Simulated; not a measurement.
The numbers below are computed, except where a source is named.
The gallium ion Ga+, 30 electrons, occupied as [Ar] 3d9 4s2 4d1 (not the ground configuration).

Code: a radial shooting solver on a logarithmic mesh with Libxc functionals. Model: scalar-relativistic Kohn-Sham, OLYP, spin-unpolarised, spherical densities, point nucleus.

Energy parts (hartree):
total: -1943.43251
kinetic: 1976.61564
electron-nucleus: -4660.15119
Hartree: 815.66044
exchange-correlation: -75.55740

Orbitals (lengths in bohr, moments of r in powers of bohr; r(90%) holds 90 % of the orbital's charge):
orbital  occ.  eigenvalue (hartree)  r(90%)      <r>
1s          2             -376.7677  0.0869  0.04861
2s          2             -47.33895   0.337   0.2178
2p          6             -41.33357   0.311   0.1907
3s          2              -6.30209   0.967   0.6472
3p          6              -4.48242    1.03   0.6711
3d          9              -1.52074    1.28   0.7565
4s          2              -0.80637    3.01    2.025
4d          1              -0.15542    7.52    4.795

The highest occupied level is 4d at -4.229 eV. The density falls to 0.001 e/bohr^3 at r = 4.39 bohr. Summed over all electrons, <r^2> = 47.58 bohr^2, which gives a Langevin (diamagnetic) susceptibility term of -37.7 x 10^-6 cm^3/mol.

Run time: the run behind this needed 0.08 s (wall time) on one thread (processor not recorded).
